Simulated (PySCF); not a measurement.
CH₆Cl₂Si₂ (SMILES [SiH3]C[SiH](Cl)Cl), singlet, at a GFN2-xTB geometry; PBE0/6-31G, ddCOSMO(n-hexane) in PySCF.

Here is a job for PySCF.
```python
from pyscf import gto, scf, dft, solvent

mol = gto.Mole()
mol.atom = '''
    Si   -1.75159161   -1.56782734    0.46426424
    C    -0.38162621   -1.28857151   -0.84199450
    Si    0.72361079    0.23196218   -0.60584314
    Cl   -0.39993930    1.91005866   -0.63522526
    Cl    1.68427694    0.11520575    1.16692994
    H    -2.47477116   -2.78551388    0.08787841
    H    -2.66742645   -0.42788096    0.46391080
    H    -1.14261544   -1.74099398    1.78236617
    H    -0.85367097   -1.22662164   -1.82258215
    H     0.24969254   -2.17679907   -0.86853897
    H     1.73654047    0.36185601   -1.64794216
'''
mol.basis = '6-31g'
mol.verbose = 4
mol.build()

mf = dft.RKS(mol)
mf.xc = 'pbe0'
mf = mf.ddCOSMO()
mf.with_solvent.eps = 1.8819
mf.kernel()
```

What the program printed (banner, timings and long lists left out):

```
PySCF version 2.14.0

[INPUT] verbose = 4
[INPUT] num. atoms = 11
[INPUT] num. electrons = 74
[INPUT] charge = 0
[INPUT] spin (= nelec alpha-beta = 2S) = 0
[INPUT] symmetry False subgroup None
[INPUT] Mole.unit = angstrom
[INPUT] Symbol           X                Y                Z      unit          X                Y                Z       unit  Magmom
[...]
nuclear repulsion = 429.796149398266
number of shells = 45
number of NR pGTOs = 230
number of NR cGTOs = 73
basis = 6-31g
ecp = {}

******** <class 'pyscf.solvent._attach_solvent.ddCOSMORKS'> ********
method = ddCOSMORKS
initial guess = minao
damping factor = 0
level_shift factor = 0
DIIS = <class 'pyscf.scf.diis.CDIIS'>
diis_start_cycle = 1
diis_space = 8
diis_damp = 0
SCF conv_tol = 1e-09
SCF conv_tol_grad = None
SCF max_cycles = 50
direct_scf = True
direct_scf_tol = 1e-13
XC library pyscf.dft.libxc version 7.1.2
    S. Lehtola, C. Steigemann, M. J. T. Oliveira, and M. A. L. Marques,  SoftwareX 7, 1–5 (2018)
XC functionals = pbe0
    C. Adamo and V. Barone,  J. Chem. Phys. 110, 6158 (1999)
    M. Ernzerhof and G. E. Scuseria,  J. Chem. Phys. 110, 5029 (1999)
radial grids:
    Treutler-Ahlrichs [JCP 102, 346 (1995); DOI:10.1063/1.469408] (M4) radial grids

becke partition: Becke, JCP 88, 2547 (1988); DOI:10.1063/1.454033
pruning grids: <function nwchem_prune>
grids dens level: 3
symmetrized grids: False
atomic radii adjust function: <function treutler_atomic_radii_adjust>
small_rho_cutoff = 0
******** <class 'pyscf.solvent.ddcosmo.ddCOSMO'> ********
lebedev_order = 17 (110 grids per sphere)
lmax = 6
eta = 0.1
eps = 1.8819
frozen = False
equilibrium_solvation = False
radial grids:
    Treutler-Ahlrichs [JCP 102, 346 (1995); DOI:10.1063/1.469408] (M4) radial grids

becke partition: Becke, JCP 88, 2547 (1988); DOI:10.1063/1.454033
pruning grids: <function nwchem_prune>
grids dens level: 3
symmetrized grids: False
atomic radii adjust function: <function treutler_atomic_radii_adjust>
Set gradient conv threshold to 3.16228e-05
Initial guess from minao.
tot grids = 149088
tot grids = 149086
ddCOSMO E_diel = -0.000132049355380445
Solvent Energy = -0.000132049355380445
init E= -1540.77092134646
[...]
ddCOSMO E_diel = -0.00542189967287728
Solvent Energy = -0.00542189967287728
cycle= 1 E= -1540.34098281299  delta_E= 0.43  |g|= 0.416  |ddm|=    3
[...]
ddCOSMO E_diel = -0.00174940462251369
Solvent Energy = -0.00174940462251369
cycle= 2 E= -1540.34457613225  delta_E= -0.00359  |g|= 0.421  |ddm|=  1.3
[...]
ddCOSMO E_diel = -0.00274086888486818
Solvent Energy = -0.00274086888486818
cycle= 3 E= -1540.40034821228  delta_E= -0.0558  |g|= 0.0314  |ddm|= 0.614
[...]
ddCOSMO E_diel = -0.00296601121984281
Solvent Energy = -0.00296601121984281
cycle= 4 E= -1540.40060835044  delta_E= -0.00026  |g|= 0.0135  |ddm|= 0.0644
[...]
ddCOSMO E_diel = -0.00289706374155637
Solvent Energy = -0.00289706374155637
cycle= 5 E= -1540.400663393  delta_E= -5.5e-05  |g|= 0.00172  |ddm|= 0.0193
[...]
ddCOSMO E_diel = -0.00289949453538593
Solvent Energy = -0.00289949453538593
cycle= 6 E= -1540.40066440753  delta_E= -1.01e-06  |g|= 0.000252  |ddm|= 0.00334
[...]
ddCOSMO E_diel = -0.00289835023712356
Solvent Energy = -0.00289835023712356
cycle= 7 E= -1540.40066443227  delta_E= -2.47e-08  |g|= 2.21e-05  |ddm|= 0.000521
[...]
ddCOSMO E_diel = -0.00289844618142607
Solvent Energy = -0.00289844618142607
cycle= 8 E= -1540.40066443252  delta_E= -2.51e-10  |g|= 3.18e-06  |ddm|= 6.21e-05
[...]
ddCOSMO E_diel = -0.00289843391975118
Solvent Energy = -0.00289843391975118
Extra cycle  E= -1540.40066443252  delta_E= -1.59e-12  |g|= 1.3e-06  |ddm|= 1.04e-05
converged SCF energy = -1540.40066443252
```
